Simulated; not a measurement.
A first, cheap relaxation of CH$_{9}$GeNSi (`N[SiH2][CH2][GeH3]`).

```yaml
crystal:
  periodic: [false, false, false]
  atoms:
    - {symbol: N, position_ang: [-1.810700, 0.821800, -0.639900]}
    - {symbol: Si, position_ang: [-1.182800, -0.747800, -0.273200]}
    - {symbol: C, position_ang: [0.649500, -0.716000, -0.456500]}
    - {symbol: Ge, position_ang: [1.529300, 0.471600, 0.894800]}
    - {symbol: H, position_ang: [-1.514500, 1.517600, 0.065400]}
    - {symbol: H, position_ang: [-1.432800, 1.186900, -1.556500]}
    - {symbol: H, position_ang: [-1.518500, -1.123100, 1.104000]}
    - {symbol: H, position_ang: [-1.690800, -1.715800, -1.218500]}
    - {symbol: H, position_ang: [0.961100, -0.341000, -1.413300]}
    - {symbol: H, position_ang: [1.079000, -1.742600, -0.273200]}
    - {symbol: H, position_ang: [0.996300, 0.001900, 2.330200]}
    - {symbol: H, position_ang: [3.020000, 0.408900, 0.818500]}
    - {symbol: H, position_ang: [0.935300, 1.942800, 0.633200]}
basis:
  gaussian: {orbitals: def2-SVP}
hamiltonian: {xc: pbe, dispersion: d4}
relax: {f_tol: 0.03, max_steps: 200}
```

```sh
$ dft run in.yaml --threads 4 --pin off --events-out ev --progress --plain --max-ram 10444MiB
```

Output, abridged:

```
Functional definition: PBE
mean field -67041.78771361 eV, -2463.7402559194 hartree, gradient 5.8e-5 eV, S^2 0.000000; 0 other end points of the search recorded, 0 dependent functions left out
relax step   1: F+E_penalty+E_count = -67042.07669687 eV  Δ(F+E_penalty+E_count) = +0.000e0 eV  max|allowed force component| = 2.035e0 eV/Å  Δτ_max = 0.0000 Å  (29 SCF iters, accepted)
mean field -67042.08144542 eV, -2463.7510503642 hartree, gradient 9.2e-6 eV, S^2 0.000000; 0 other end points of the search recorded, 0 dependent functions left out
relax step   2: F+E_penalty+E_count = -67042.36245318 eV  Δ(F+E_penalty+E_count) = -2.858e-1 eV  max|allowed force component| = 5.378e-1 eV/Å  Δτ_max = 0.1844 Å  (29 SCF iters, accepted)
mean field -67042.12157628 eV, -2463.7525251461 hartree, gradient 2.4e-5 eV, S^2 0.000000; 0 other end points of the search recorded, 0 dependent functions left out
relax step   3: F+E_penalty+E_count = -67042.40055618 eV  Δ(F+E_penalty+E_count) = -3.810e-2 eV  max|allowed force component| = 2.818e-1 eV/Å  Δτ_max = 0.0773 Å  (29 SCF iters, accepted)
mean field -67042.13074412 eV, -2463.7528620581 hartree, gradient 2.6e-5 eV, S^2 0.000000; 0 other end points of the search recorded, 0 dependent functions left out
relax step   4: F+E_penalty+E_count = -67042.41022507 eV  Δ(F+E_penalty+E_count) = -9.669e-3 eV  max|allowed force component| = 3.758e-1 eV/Å  Δτ_max = 0.1908 Å  (27 SCF iters, accepted)
mean field -67042.13712785 eV, -2463.7530966559 hartree, gradient 2.2e-5 eV, S^2 0.000000; 0 other end points of the search recorded, 0 dependent functions left out
relax step   5: F+E_penalty+E_count = -67042.41570140 eV  Δ(F+E_penalty+E_count) = -5.476e-3 eV  max|allowed force component| = 1.772e-1 eV/Å  Δτ_max = 0.0778 Å  (29 SCF iters, accepted)
mean field -67042.14072419 eV, -2463.7532288187 hartree, gradient 2.4e-5 eV, S^2 0.000000; 0 other end points of the search recorded, 0 dependent functions left out
relax step   6: F+E_penalty+E_count = -67042.41847949 eV  Δ(F+E_penalty+E_count) = -2.778e-3 eV  max|allowed force component| = 3.130e-2 eV/Å  Δτ_max = 0.0725 Å  (28 SCF iters, accepted)
mean field -67042.14181327 eV, -2463.7532688417 hartree, gradient 2.3e-5 eV, S^2 0.000000; 0 other end points of the search recorded, 0 dependent functions left out
relax step   7: F+E_penalty+E_count = -67042.41998001 eV  Δ(F+E_penalty+E_count) = -1.501e-3 eV  max|allowed force component| = 2.559e-2 eV/Å  Δτ_max = 0.0510 Å  (29 SCF iters, accepted)
mean field -67042.14207048 eV, -2463.7532782940 hartree, gradient 2.6e-5 eV, S^2 0.000000; 0 other end points of the search recorded, 0 dependent functions left out
relax step   8: F+E_penalty+E_count = -67042.42099259 eV  Δ(F+E_penalty+E_count) = -1.013e-3 eV  max|allowed force component| = 1.938e-1 eV/Å  Δτ_max = 0.1447 Å  (27 SCF iters, accepted)
mean field -67042.14345918 eV, -2463.7533293280 hartree, gradient 2.2e-5 eV, S^2 0.000000; 0 other end points of the search recorded, 0 dependent functions left out
relax step   9: F+E_penalty+E_count = -67042.42269465 eV  Δ(F+E_penalty+E_count) = -1.702e-3 eV  max|allowed force component| = 6.884e-2 eV/Å  Δτ_max = 0.0186 Å  (29 SCF iters, accepted)
mean field -67042.14308310 eV, -2463.7533155071 hartree, gradient 2.3e-5 eV, S^2 0.000000; 0 other end points of the search recorded, 0 dependent functions left out
relax step  10: F+E_penalty+E_count = -67042.42302571 eV  Δ(F+E_penalty+E_count) = -3.311e-4 eV  max|allowed force component| = 1.286e-1 eV/Å  Δτ_max = 0.0566 Å  (28 SCF iters, accepted)
mean field -67042.14583759 eV, -2463.7534167329 hartree, gradient 2.2e-5 eV, S^2 0.000000; 0 other end points of the search recorded, 0 dependent functions left out
relax step  11: F+E_penalty+E_count = -67042.42649555 eV  Δ(F+E_penalty+E_count) = -3.470e-3 eV  max|allowed force component| = 8.486e-2 eV/Å  Δτ_max = 0.0841 Å  (29 SCF iters, accepted)
mean field -67042.14569118 eV, -2463.7534113525 hartree, gradient 2.6e-5 eV, S^2 0.000000; 0 other end points of the search recorded, 0 dependent functions left out
relax step  12: F+E_penalty+E_count = -67042.42778463 eV  Δ(F+E_penalty+E_count) = -1.289e-3 eV  max|allowed force component| = 1.745e-1 eV/Å  Δτ_max = 0.1954 Å  (27 SCF iters, accepted)
mean field -67042.14864044 eV, -2463.7535197355 hartree, gradient 2.2e-5 eV, S^2 0.000000; 0 other end points of the search recorded, 0 dependent functions left out
relax step  13: F+E_penalty+E_count = -67042.43089978 eV  Δ(F+E_penalty+E_count) = -3.115e-3 eV  max|allowed force component| = 1.072e-1 eV/Å  Δτ_max = 0.0110 Å  (30 SCF iters, accepted)
mean field -67042.14950247 eV, -2463.7535514149 hartree, gradient 2.2e-5 eV, S^2 0.000000; 0 other end points of the search recorded, 0 dependent functions left out
relax step  14: F+E_penalty+E_count = -67042.43208085 eV  Δ(F+E_penalty+E_count) = -1.181e-3 eV  max|allowed force component| = 5.214e-2 eV/Å  Δτ_max = 0.0539 Å  (29 SCF iters, accepted)
mean field -67042.14985690 eV, -2463.7535644396 hartree, gradient 2.2e-5 eV, S^2 0.000000; 0 other end points of the search recorded, 0 dependent functions left out
relax step  15: F+E_penalty+E_count = -67042.43312463 eV  Δ(F+E_penalty+E_count) = -1.044e-3 eV  max|allowed force component| = 4.197e-2 eV/Å  Δτ_max = 0.0733 Å  (29 SCF iters, accepted)
mean field -67042.14957053 eV, -2463.7535539159 hartree, gradient 2.1e-5 eV, S^2 0.000000; 0 other end points of the search recorded, 0 dependent functions left out
relax step  16: F+E_penalty+E_count = -67042.43336312 eV  Δ(F+E_penalty+E_count) = -2.385e-4 eV  max|allowed force component| = 3.359e-2 eV/Å  Δτ_max = 0.0634 Å  (28 SCF iters, accepted)
mean field -67042.14967304 eV, -2463.7535576831 hartree, gradient 1.9e-5 eV, S^2 0.000000; 0 other end points of the search recorded, 0 dependent functions left out
relax step  17: F+E_penalty+E_count = -67042.43350956 eV  Δ(F+E_penalty+E_count) = -1.464e-4 eV  max|allowed force component| = 1.539e-2 eV/Å  Δτ_max = 0.0092 Å  (22 SCF iters, accepted)
mean field -67042.14967304 eV, -2463.7535576831 hartree, gradient 1.9e-5 eV, S^2 0.000000; 1 other end points of the search recorded, 0 dependent functions left out
Total energy: -67042.43355144 eV, -2463.7639900219 hartree
Atom 0 at    -1.830194     0.823673    -0.379304 Å, force    -0.005258    -0.015388    -0.008901 eV/Å
Atom 1 at    -1.131140    -0.778669    -0.401147 Å, force    -0.006315     0.004758     0.001550 eV/Å
Atom 2 at     0.766083    -0.835629    -0.385356 Å, force     0.010102    -0.007570    -0.003172 eV/Å
Atom 3 at     1.526396     0.563825     0.778759 Å, force    -0.009796    -0.000319    -0.001555 eV/Å
Atom 4 at    -1.839668     1.344074     0.500831 Å, force     0.002975     0.007058     0.005845 eV/Å
Atom 5 at    -1.677490     1.459913    -1.165146 Å, force    -0.000553     0.005606    -0.000860 eV/Å
Atom 6 at    -1.633152    -1.469602     0.838140 Å, force     0.002014    -0.001003    -0.002822 eV/Å
Atom 7 at    -1.637124    -1.484587    -1.632896 Å, force     0.000182     0.003882     0.002354 eV/Å
Atom 8 at     1.174848    -0.684547    -1.406911 Å, force    -0.001780    -0.006402     0.002858 eV/Å
Atom 9 at     1.117318    -1.829561    -0.034042 Å, force     0.000018     0.006098    -0.003726 eV/Å
Atom 10 at     0.717949     0.651805     2.104648 Å, force     0.013728     0.003638    -0.002043 eV/Å
Atom 11 at     3.010866     0.259311     1.123918 Å, force    -0.007067     0.004832     0.003833 eV/Å
Atom 12 at     1.455707     1.945194     0.073504 Å, force     0.001749    -0.005191     0.006638 eV/Å
Dipole moment:     0.104580     0.150397    -0.091714 e Å
```

Hardware: 4 threads of an Arm Neoverse V2 on a shared host. Wall time 22 s, peak host memory 0.18 GiB.
